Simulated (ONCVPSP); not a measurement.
Plane-wave convergence, ONCV potential for calcium (Ca)

Ca, optimised norm-conserving Vanderbilt (ONCV), made with ONCVPSP 4.0.1 (PBE, scalar-relativistic). Core [Ne], reference 3s2 3p6 4s1.75 4p0.25. Waves: 3s+4s: rc 1.60 bohr, ncon 3, nbas 6, qcut 9.5 1/bohr, 2 projectors; 3p+4p: rc 1.75 bohr, ncon 5, nbas 9, qcut 9.4 1/bohr, 3 projectors, debl 2.7 Ha; d scattering state at 0.42 Ha: rc 1.60 bohr, ncon 4, nbas 8, qcut 6.2 1/bohr, 2 projectors, debl 3.1 Ha. Local part: polynomial inside 1.20 bohr (lpopt 5, dvloc0 0 Ha). Core correction: Teter function, fcfact 5.5, rcfact 1.5.

In the d channel the program set the typed energies aside and used 0.050, 3.150 Ha.

Question: For each optimised wave give the share of its norm inside rc, the residual kinetic energy above qcut (Ha) and the cutoffs (Ha) for errors of 10, 1, 0.1 and 0.01 mHa per electron.

Answer:

| wave | norm inside rc | residual KE | 10 mHa | 1 mHa | 0.1 mHa | 0.01 mHa |
| --- | --- | --- | --- | --- | --- | --- |
| 3s | 0.853 | 7.2e-08 | 17.4 | 23.4 | 28.4 | 32.3 |
| 4s | 0.033 | 5.2e-09 | 10.4 | 19.0 | 25.5 | 31.0 |
| 3p | 0.836 | 5.1e-08 | 10.4 | 14.0 | 27.6 | 34.2 |
| 4p | 0.022 | 8.6e-09 | 6.1 | 10.0 | 13.6 | 26.1 |
| p projector 3 | 0.155 | 2.4e-07 | 11.4 | 16.1 | 29.9 | 36.1 |
| d projector 1 | 0.055 | 8.3e-04 | 12.9 | 18.9 | 74.9 | 94.0 |
| d projector 2 | 0.144 | 6.4e-02 | 28.2 | 101.3 | 120.2 | 140.5 |

The occupied waves need 23 Ha and 28 Ha for 1 and 0.1 mHa. The cutoffs count occupied waves only; projector 2 of the d channel, the hardest unoccupied one, needs 101 Ha at the loose tolerance.

Timing: the ONCVPSP run behind this took 5.3 s of wall time on one thread (processor not recorded).
